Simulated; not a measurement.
The radon ion Rn69+, configuration [Ne] 3s2 3p5.

Calculated with a radial shooting solver on a logarithmic mesh with Libxc functionals: scalar-relativistic Kohn-Sham, PBE, spin-unpolarised, spherical densities, point nucleus.

Energy parts (hartree):
| part | energy |
|---|---|
| total | -17893.9269 |
| kinetic | 21254.4014 |
| electron-nucleus | -40608.0292 |
| Hartree | 1667.8550 |
| exchange-correlation | -208.1541 |

Orbitals (lengths in bohr, moments of r in powers of bohr):
orbital  occ.  eigenvalue (hartree)      <r^2>
1s          2             -3840.177  0.0003146
2s          2             -868.3816   0.004659
2p          6             -768.6778   0.004017
3s          2             -343.2333    0.02676
3p          5             -314.3528    0.02711

The highest occupied level is 3p at -8554.0 eV. The density falls to 0.001 e/bohr^3 at r = 0.49 bohr. For comparison, the ionisation energy in NIST's Atomic Spectra Database is 8410 eV (theoretical). In exact Kohn-Sham theory the highest level is minus the ionisation energy, but local and semilocal functionals leave it too shallow, through self-interaction and a potential that decays too fast; potentials with the right tail come closer. Summed over all electrons, <r^2> = 0.2231 bohr^2, which gives a Langevin (diamagnetic) susceptibility term of -0.177 x 10^-6 cm^3/mol.

Beside tabulated values, note that spin-unpolarised runs miss the spin-polarisation part of the exchange energy of open shells, and scalar-relativistic runs lack spin-orbit coupling.

Timing: the calculation behind this needed 0.09 s of wall time on one thread (processor not recorded).
